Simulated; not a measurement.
Program: an electronic-structure code.

The input (input.yaml):

```yaml
crystal:
  periodic: [false, false, false]
  atoms:
    - { symbol: "N", position_ang: [-0.778473, 1.467715, 1.495782] }
    - { symbol: B, position_ang: [-0.706516, 0.454784, 0.516455] }
    - { symbol: "N", position_ang: [0.539732, -0.086618, 0.033365] }
    - { symbol: Si, position_ang: [0.697823, -1.256022, -1.240327] }
    - { symbol: F, position_ang: [0.919748, -0.5454, -2.705978] }
    - { symbol: H, position_ang: [0.028911, 1.915652, 1.929998] }
    - { symbol: H, position_ang: [-1.670196, 1.826717, 1.830769] }
    - { symbol: H, position_ang: [-1.747161, 0.007767, 0.065255] }
    - { symbol: H, position_ang: [1.41069, 0.299531, 0.413341] }
    - { symbol: H, position_ang: [-0.557857, -2.061835, -1.320518] }
    - { symbol: H, position_ang: [1.9286, -2.079191, -0.997541] }
magnetization:
  spin_polarized: true
  initial_magnetization: 1
basis:
  gaussian: { orbitals: def2-SVP }
hamiltonian:
  xc: pbe
  dispersion: d4
neb:
  order_check: false
  images: 8
  f_tol: 0.05
  max_iterations: 8
  climbing: false
  final_atoms:
    - { symbol: "N", position_ang: [-1.33940241, 0.92751325, 0.79209509] }
    - { symbol: B, position_ang: [0.04427359, 0.78605265, 1.02475529] }
    - { symbol: "N", position_ang: [0.90704024, -0.06122361, 0.22723408] }
    - { symbol: Si, position_ang: [0.53088118, -1.06835123, -1.13229183] }
    - { symbol: F, position_ang: [0.69717896, -0.28265998, -2.56592171] }
    - { symbol: H, position_ang: [-1.86367064, 0.45897263, 0.05287015] }
    - { symbol: H, position_ang: [-1.91895481, 1.5160984, 1.38636814] }
    - { symbol: H, position_ang: [0.53740839, 1.40777624, 1.95122351] }
    - { symbol: H, position_ang: [1.89326705, -0.02565158, 0.49718883] }
    - { symbol: H, position_ang: [-0.90515329, -1.4899288, -1.04019326] }
    - { symbol: H, position_ang: [1.48243274, -2.22549796, -1.17272729] }
  initial_path:
    images:
      - { positions_ang: [[-0.778473, 1.467715, 1.495782], [-0.706516, 0.454784, 0.516455], [0.539732, -0.086618, 0.033365], [0.697823, -1.256022, -1.240327], [0.919748, -0.5454, -2.705978], [0.028911, 1.915652, 1.929998], [-1.670196, 1.826717, 1.830769], [-1.747161, 0.007767, 0.065255], [1.41069, 0.299531, 0.413341], [-0.557857, -2.061835, -1.320518], [1.9286, -2.079191, -0.997541]] }
      - { positions_ang: [[-0.77892877, 1.44755588, 1.26215519], [-0.63259653, 0.40234059, 0.68783308], [0.55231215, -0.24409237, 0.19286867], [0.67163191, -1.16105412, -1.19488849], [0.92333449, -0.26964331, -2.4719169], [-0.07281681, 1.78916895, 1.38658853], [-1.71128893, 1.71056571, 1.49323455], [-1.52789609, 0.02712966, 0.57290852], [1.45417641, 0.123347, 0.55267509], [-0.62630344, -1.85789283, -1.34075936], [1.8136766, -2.02432516, -1.12009787]] }
      - { positions_ang: [[-0.77938455, 1.42739676, 1.02852837], [-0.55867706, 0.34989718, 0.85921117], [0.56489231, -0.40156674, 0.35237234], [0.64544082, -1.06608624, -1.14944998], [0.92692099, 0.00611338, -2.23785581], [-0.17454462, 1.66268591, 0.84317906], [-1.75238186, 1.59441443, 1.15570009], [-1.30863118, 0.04649232, 1.08056203], [1.49766283, -0.05283701, 0.69200919], [-0.69474988, -1.65395065, -1.36100073], [1.6987532, -1.96945933, -1.24265473]] }
      - { positions_ang: [[-0.77984032, 1.40723764, 0.79490156], [-0.48475759, 0.29745377, 1.03058925], [0.57747246, -0.5590411, 0.51187601], [0.61924974, -0.97111836, -1.10401148], [0.93050748, 0.28187007, -2.00379471], [-0.27627243, 1.53620286, 0.29976959], [-1.79347479, 1.47826314, 0.81816564], [-1.08936627, 0.06585498, 1.58821555], [1.54114924, -0.22902101, 0.83134328], [-0.76319632, -1.45000848, -1.38124209], [1.5838298, -1.91459349, -1.3652116]] }
      - { positions_ang: [[-0.7802961, 1.38707852, 0.56127475], [-0.41083812, 0.24501036, 1.20196734], [0.59005261, -0.71651547, 0.67137968], [0.59305865, -0.87615049, -1.05857297], [0.93409398, 0.55762675, -1.76973362], [-0.37800024, 1.40971981, -0.24363988], [-1.83456772, 1.36211185, 0.48063118], [-0.87010136, 0.08521763, 2.09586906], [1.58463566, -0.40520502, 0.97067738], [-0.83164276, -1.24606631, -1.40148346], [1.46890641, -1.85972765, -1.48776847]] }
      - { positions_ang: [[-0.84262159, 1.3270561, 0.48308731], [-0.32741706, 0.28181799, 1.25844515], [0.63086464, -0.71369387, 0.69292069], [0.57450956, -0.85529818, -1.04656906], [0.90936408, 0.58682009, -1.75417181], [-0.58828709, 1.24786655, -0.45220964], [-1.86220759, 1.32759867, 0.43125331], [-0.61626031, 0.24077422, 2.30542112], [1.63825533, -0.44133641, 0.9799938], [-0.87023124, -1.18252118, -1.37033626], [1.41933227, -1.87598398, -1.50723361]] }
      - { positions_ang: [[-0.96681679, 1.22717039, 0.56033926], [-0.23449439, 0.40787666, 1.20002268], [0.69990854, -0.55057631, 0.57649904], [0.56360246, -0.90856144, -1.06799975], [0.8563178, 0.36945007, -1.95710928], [-0.90713298, 1.05064307, -0.32593969], [-1.87639439, 1.37472361, 0.67003202], [-0.32784314, 0.53252472, 2.21687172], [1.70200826, -0.33741521, 0.85929256], [-0.87896175, -1.25937308, -1.28780051], [1.43510739, -1.96336247, -1.42360703]] }
      - { positions_ang: [[-1.091012, 1.12728468, 0.6375912], [-0.14157173, 0.53393532, 1.14160022], [0.76895244, -0.38745874, 0.46007739], [0.55269537, -0.9618247, -1.08943045], [0.80327152, 0.15208006, -2.16004676], [-1.22597887, 0.85341959, -0.19966975], [-1.8905812, 1.42184854, 0.90881073], [-0.03942596, 0.82427523, 2.12832232], [1.76576119, -0.233494, 0.73859132], [-0.88769226, -1.33622499, -1.20526476], [1.4508825, -2.05074097, -1.33998045]] }
      - { positions_ang: [[-1.21520721, 1.02739896, 0.71484315], [-0.04864907, 0.65999399, 1.08317775], [0.83799634, -0.22434118, 0.34365574], [0.54178828, -1.01508797, -1.11086114], [0.75022524, -0.06528996, -2.36298423], [-1.54482476, 0.65619611, -0.0733998], [-1.90476801, 1.46897347, 1.14758943], [0.24899121, 1.11602573, 2.03977291], [1.82951412, -0.12957279, 0.61789008], [-0.89642277, -1.4130769, -1.12272901], [1.46665762, -2.13811946, -1.25635387]] }
      - { positions_ang: [[-1.33940241, 0.92751325, 0.79209509], [0.04427359, 0.78605265, 1.02475529], [0.90704024, -0.06122361, 0.22723408], [0.53088118, -1.06835123, -1.13229183], [0.69717896, -0.28265998, -2.56592171], [-1.86367064, 0.45897263, 0.05287015], [-1.91895481, 1.5160984, 1.38636814], [0.53740839, 1.40777624, 1.95122351], [1.89326705, -0.02565158, 0.49718883], [-0.90515329, -1.4899288, -1.04019326], [1.48243274, -2.22549796, -1.17272729]] }
```

Launched with:

```bash
$ dft run input.yaml --threads 2 --pin off --max-ram 3072MiB --backend cpu --events-out ev --progress --plain --runs-dir out
```

What happens when this is run?

The program refused the input.

```
Error: a molecule whose nuclei and cores have a total charge of 48 cannot have a net charge of 0 together with 1 unpaired electrons
```

The PBE-D4/def2-SVP path search behind this (11 atoms in its input) lasted 0.04 s of wall time on 2 threads of Arm Neoverse V1. The host was shared, so the time is rough. The program was a development build.
